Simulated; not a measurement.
The numbers below are computed, except where a source is named.
Zn2+, configuration [Ar] 3d10.

Code: a radial shooting solver on a logarithmic mesh with Libxc functionals. Model: Dirac Kohn-Sham, PBEsol, spin-unpolarised, spherical densities, finite nucleus; Fermi nuclear charge, rms radius 3.9283 fm.

Energy parts (hartree):
part                       energy
total                 -1793.61919
kinetic                1826.74605
electron-nucleus      -4307.56810
Hartree                 756.90307
exchange-correlation    -69.70021

Orbitals (lengths in bohr, moments of r in powers of bohr; r(90%) holds 90 % of the orbital's charge):
| orbital | occ. | eigenvalue (hartree) | <r^2> | <r> | r(90%) | small-component weight |
|---|---|---|---|---|---|---|
| 1s1/2 | 2 | -350.4254 | 0.003409 | 0.05033 | 0.0899 | 1.17e-02 |
| 2s1/2 | 2 | -43.26479 | 0.06039 | 0.2261 | 0.350 | 2.23e-03 |
| 2p1/2 | 2 | -38.20409 | 0.04721 | 0.1960 | 0.321 | 2.22e-03 |
| 2p3/2 | 4 | -37.32779 | 0.04874 | 0.1994 | 0.326 | 2.18e-03 |
| 3s1/2 | 2 | -5.50202 | 0.5382 | 0.6822 | 1.02 | 4.97e-04 |
| 3p1/2 | 2 | -3.90097 | 0.5911 | 0.7071 | 1.09 | 4.48e-04 |
| 3p3/2 | 4 | -3.78866 | 0.6093 | 0.7180 | 1.11 | 4.37e-04 |
| 3d3/2 | 4 | -1.14113 | 1.008 | 0.8755 | 1.52 | 3.01e-04 |
| 3d5/2 | 6 | -1.12777 | 1.024 | 0.8821 | 1.54 | 2.98e-04 |

The highest occupied level is 3d5/2 at -30.688 eV. For comparison, the ionisation energy in NIST's Atomic Spectra Database is 39.723 eV (measured). In exact Kohn-Sham theory the highest level is minus the ionisation energy, but local and semilocal functionals leave it too shallow, through self-interaction and a potential that decays too fast; potentials with the right tail come closer. The density falls to 0.001 e/bohr^3 at r = 2.88 bohr.

Time and hardware: the calculation behind this needed 0.08 s of wall time on one thread (processor not recorded).
